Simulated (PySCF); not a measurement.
Bonds: Zr1-O2, Zr1-O4, Zr1-O6, Zr1-N8, O2-C3, O4-C5, O6-C7, N8-Si9. C3 carries H10, H11, H12; C5 carries H13, H14, H15; C7 carries H16, H17, H18; N8 carries H19; Si9 carries H20, H21, H22.

Computed data (PySCF 2.14.0 with density-fitted response routines): PBE0-D3(BJ)/def2-SVP geometry, σ from GIAO-PBE0/pcSseg-1 (def2-TZVP on Zr). No solvent, one computed conformer, fast rotation and ring inversion assumed for equivalent nuclei, scalar relativity only through the core potential.

Referencing at the same level of theory: TMS for ¹³C (σ = 184.41 ppm), ¹H (σ = 31.27 ppm), ²⁹Si (σ = 351.99 ppm); H2O for ¹⁷O (σ = 334.56 ppm); ¹⁵N (σ = 265.67 ppm) vs NH3.

| atoms | nucleus | count | δ (ppm) |
| --- | --- | --- | --- |
| O2/O4/O6 | ¹⁷O | 3 | 183.9 |
| H10/H11/H12/H13/H14/H15/H16/H17/H18 | ¹H | 9 | 4.01 |
| Si9 | ²⁹Si | 1 | -62.5 |
| H19 | ¹H | 1 | ? |
| H20/H21/H22 | ¹H | 3 | 4.73 |
| C3/C5/C7 | ¹³C | 3 | ? |
| N8 | ¹⁵N | 1 | 109.5 |

Problem. Complete the table.

Solution. 
- C3/C5/C7: 61.3 ppm, carbon bonded to O, 3 H
- H19: 2.62 ppm, hydrogen on a nitrogen bonded to Si, Zr

Zr is described by an effective core potential, so it has no shielding of its own here; spin–orbit effects on the atoms bonded to it, which can be large, are absent, and the values of these neighbours are rough. Exchangeable OH/NH protons stand at their gas-phase positions; hydrogen bonding in a real sample shifts them, mostly to higher δ. Shifts are as computed, not scaled to solution data. Of 1309 compounds with measured shifts, 239 miss one by over three times the rms of a fit or turn the order of signals round; such compounds aren't used in these exercises. Experimental scales use liquid or dissolved standards, which lie at an offset from isolated NH3 (liquid NH3: subtract about 20 ppm) and H2O (liquid H2O: subtract about 36 ppm).

Timing: the PBE0/pcSseg-1 Zr:def2-TZVP NMR shielding run behind this (22 atoms in its input) took 4 min on one thread of Intel Xeon at 2.5 GHz, with a peak memory of 1.4 GiB. The host was shared with other jobs.
